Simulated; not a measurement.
Computed with an electronic-structure code on PBE0-D4/def2-TZVP structures; ΔE is electronic, products minus reactants. CCSD(T)/CBS adds triple-zeta CCSD(T) − MP2 to the extrapolated MP2 energy (def2 sets, frozen cores). Each species was taken in one conformer, which may not be the lowest.

Reaction (ligand exchange at the Si–N bond): `[SiH3]C1=CN1[SiH3]` + `[OH][Al]([SH])[Cl]` → `[SiH3][O][Al]([SH])[Cl]` + `[SiH3]C1=CN1`

```tsv
species	MP2/def2-TZVPP energy (Eh)
`[SiH3]C1=CN1[SiH3]`	-712.84259
`[OH][Al]([SH])[Cl]`	-1175.91350
`[SiH3][O][Al]([SH])[Cl]`	-1466.18559
`[SiH3]C1=CN1`	-422.60056
```

(1) Work out ΔE.

Largest T1 diagnostic among the species: 0.014.

Results:

(1) ΔE = (-1466.18559) + (-422.60056) − (-712.84259) − (-1175.91350) = -0.03006 Eh = -0.82 eV. CCSD(T)/CBS gives -0.85 eV.

From PBE to PBE0 (25 % exact exchange), in def2-TZVPP and without D4, ΔE moves by −0.08 eV. The D4 term adds +0.05 eV with B3LYP and +0.03 eV with PBE0; it sums over pairs of atoms, weighted by their polarisabilities, and B3LYP, whose exchange is more repulsive, gets the larger term. In def2-TZVPP, CCSD(T) changes the Hartree–Fock value by +0.22 eV (the triples alone add +0.05 eV) and MP2 changes it by +0.27 eV.

B3LYP here is the variant with VWN-RPA as its local correlation; programs differ in this.

Wall times of runs on species here (6 to 12 atoms): PBE0-D4/def2-TZVPP single point (4 runs), 1.4 to 3.4 s each; PBE0-D4/def2-TZVP vibrational analysis (3 runs), 50 s to 2.1 min each. They ran on 2 to 4 threads of various AMD EPYC and Arm Neoverse processors (where recorded). Some hosts were shared with other jobs. The program was a development build.
